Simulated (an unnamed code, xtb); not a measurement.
One start relaxed at several levels (xtb for GFN2-xTB, else the unnamed code in def2-TZVP; the unnamed code runs restricted): C2H9FSi2 (intended: SMILES C[C@H](F)[SiH2][SiH3]), H11 moved onto C1.

```xyz
14

C     -0.9819     0.9421    -0.7671
C      0.3349     1.1750    -0.0362
F      1.0550     2.1612    -0.6850
Si     1.3632    -0.3917     0.0206
Si     0.3425    -1.9406     1.2665
H     -1.5901     0.1790    -0.2371
H     -1.5604     1.8893    -0.8007
H     -0.7935     0.6040    -1.8085
H      0.1292     1.5050     1.0038
H      1.5589    -0.9043    -1.3435
H     -0.2156     1.6159    -1.2290
H      0.1258    -1.4094     2.6203
H      1.1842    -3.1441     1.3368
H     -0.9524    -2.2814     0.6593
```
Charge 0, spin multiplicity 1.

Bonds are judged by distance (1.2 times the sum of covalent radii, 1.32 for bridging hydrogen, 1.5 where pieces are held stiffly; atoms across a flat four-ring of two O, N, S or halogen bridges, and doubly bridged s-block atoms, are not joined).

```json
[
 {"level": "GFN2-xTB", "first stationary point": "very flat minimum (lowest mode 8i cm⁻¹; its symmetry is not resolved)", "lowering from it (kcal/mol)": "0.0", "final structure": "complex of CH5FSi2 + CH4 (closest contact H···H 3.0 Å), C.F/C=[SiH]/[SiH3]", "point group": "C1", "C–F bonds (Å)": "1.373", "C–Si bonds (Å)": "1.767", "Si–Si bonds (Å)": "2.290", "lowest mode (cm⁻¹)": "8i", "rough cost (core-s, shared machine)": "-"},
 {"level": "PBE-D3(BJ)", "first stationary point": "very flat minimum (lowest mode 2i cm⁻¹; its symmetry is not resolved)", "lowering from it (kcal/mol)": "0.0", "final structure": "complex of CH5FSi2 + CH4 (closest contact H···H 2.8 Å), C.F/C=[SiH]/[SiH3]", "point group": "C1", "C–F bonds (Å)": "1.357", "C–Si bonds (Å)": "1.745", "Si–Si bonds (Å)": "2.314", "lowest mode (cm⁻¹)": "2i", "rough cost (core-s, shared machine)": "700"}
]
```

Distances between the pieces and their soft modes are only loosely converged.
GFN2-xTB: Another start of this set ends 86.0 kcal/mol lower at this level (C[Si@H](F)C[SiH3]; C1).
PBE-D3(BJ): Another start of this set ends 99.0 kcal/mol lower at this level (C[Si@H](F)C[SiH3]; C1).
